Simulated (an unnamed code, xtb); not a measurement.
Stretching the B1–H2 bond in C2H5B (SMILES BC=C) (multiplicity 1 held, fragments rigid). Energies count from the point at 1.194 Å.
Geometry at that point (charge 0, multiplicity 1):
```xyz
8

B     -0.1923     0.1348     1.3423
H     -0.5044     1.2852     1.4115
H     -0.1370    -0.5154     2.3402
C      0.1272    -0.4665    -0.0333
C      0.0609     0.2767    -1.1477
H      0.4154    -1.5096    -0.1414
H      0.2806    -0.1186    -2.1346
H     -0.2211     1.3232    -1.1013
```

| level | energy at R = 3.821 Å (kcal/mol) | cost |
|---|---|---|
| GFN2-xTB | 122.82 | - |
| R-HF/cc-pVDZ | 168.23 | - |
| U-HF/cc-pVDZ | 87.07 | - |
| R-MP2/cc-pVDZ | 142.59 | - |
| R-SCS-MP2/cc-pVDZ | 138.08 | - |
| U-SCS-MP2/cc-pVDZ | 107.61 | - |
| R-CCSD/cc-pVDZ | 114.66 | - |
| U-CCSD/cc-pVDZ | 105.99 | - |
| R-CCSD(T)/cc-pVDZ | 93.48 | - |
| U-CCSD(T)/cc-pVDZ | 106.21 | - |
| CASSCF(2,2)/cc-pVDZ | 95.66 | - |
| SC-NEVPT2 on CASSCF(2,2)/cc-pVDZ | 102.43 | ×1 |
| FIC-NEVPT4(SD) on CASSCF(2,2)/cc-pVDZ | 105.08 | ×1 |
| FIC-MRCISD+Q on CASSCF(2,2)/cc-pVDZ | 105.35 | ×1 |

The rows run from 87.07 (U-HF/cc-pVDZ) to 168.23 kcal/mol (R-HF/cc-pVDZ). In cc-pVDZ the value moves U-HF 87.07, U-CCSD 105.99, U-CCSD(T) 106.21, a shift of 19.14 from U-HF to U-CCSD(T). At this length restricted coupled cluster breaks down: R-CCSD ends too high (114.66) and R-CCSD(T) too low (93.48) beside U-CCSD(T) (106.21) and FIC-MRCISD+Q (105.35), which is a failure of the method on a closed-shell reference and not the bond's true energy.

R- and RO- levels are restricted; in cc, def2 and unpolarised 6-31G sets they are followed outwards from rest. U- levels take the lowest unrestricted solution at each point, which mixes spins at long bonds. Active spaces are followed from a long bond inwards. Levels need not reach the same state.

Correlated levels freeze the cores.

Doubts at one or more of the structures used: a restricted determinant that unrestricted orbitals would lower (R-HF/cc-pVDZ, R-MP2/cc-pVDZ, R-SCS-MP2/cc-pVDZ, R-CCSD/cc-pVDZ, R-CCSD(T)/cc-pVDZ); a spin-contaminated determinant (U-HF/cc-pVDZ, U-SCS-MP2/cc-pVDZ, U-CCSD/cc-pVDZ, U-CCSD(T)/cc-pVDZ); other coupled-cluster roots lie near (R-CCSD/cc-pVDZ, R-CCSD(T)/cc-pVDZ); T1 above 0.05 (R-CCSD/cc-pVDZ, R-CCSD(T)/cc-pVDZ).

Programs: unnamed code (Gaussian basis) for Hartree–Fock, density functionals and correlated methods; xtb for the GFN methods.  The GFN methods have no spin term and hold the electronic entropy of 300 K.

Costs are rough ratios of core time to FIC-NEVPT4(SD) on CASSCF(2,2)/cc-pVDZ (about 2.8 s over the structures, on one shared machine); a dash marks a level with no comparable run of its own.

The unnamed code is a program for electronic structure.
